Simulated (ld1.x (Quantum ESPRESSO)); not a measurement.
berkelium (Bk): ultrasoft pseudisation with PBEsol, scalar-relativistic reference atom.

ld1.x (Quantum ESPRESSO) 7.5 input, shortened:

```
&input
   title='Bk', zed=97., rel=1, dft='PBESOL', iswitch=3,
   config='[Rn] 5f9 6d0 7s1.5 7p0'
 /
 &inputp
   pseudotype=3, tm=.true., lloc=-1, rcloc=2.40,
   nlcc=.false.
 /
8
6S  1  0   2.00   0.00  2.40  2.60  0.0
7S  2  0   1.50   0.00  2.40  2.60  0.0
6P  2  1   6.00   0.00  0.55  0.60  0.0
7P  3  1   0.00   0.00  0.55  0.60  0.0
6D  3  2   0.00   0.00  2.85  3.65  0.0
6D  3  2   0.00   0.10  2.85  3.65  0.0
5F  4  3   9.00   0.00  1.15  1.20  0.0
5F  4  3   0.00   0.95  1.15  1.20  0.0
 &test
   configts(1)='5f9 6s2 6p6 6d0 7s1.5 7p0'
 /
```

All-electron outer shells of the reference configuration (PBEsol, scalar-relativistic, ld1.x):

```
shell  level (eV)  outermost node (bohr)  outermost maximum (bohr)
   5p     -255.37                   0.37                      0.64
   5d     -124.45                   0.39                      0.71
   6s      -57.68                   0.70                      1.21
   6p      -26.93                   0.80                      1.47
   5f       -6.73                   0.39                      0.89
   7s       -6.53                   1.59                      3.24
   6d       -3.61                   0.96                      2.34
   7p       -2.86                   2.06                      4.65
```

Does the generator finish with these settings?

No. ld1.x (Quantum ESPRESSO) 7.5 stopped with "run_pseudo: Errors in PS-KS equation": the pseudo-atom solver did not find the valence states with the expected number of nodes, which is the usual sign of a ghost state. The 6p radius of 0.55 bohr lies inside the outermost node of the all-electron wave at 0.80 bohr. Before that it printed "Warning: n=2, l=1 expected 0 nodes, found 1".

Cost: the calculation behind this lasted 1 s of wall time on one thread (processor not recorded).
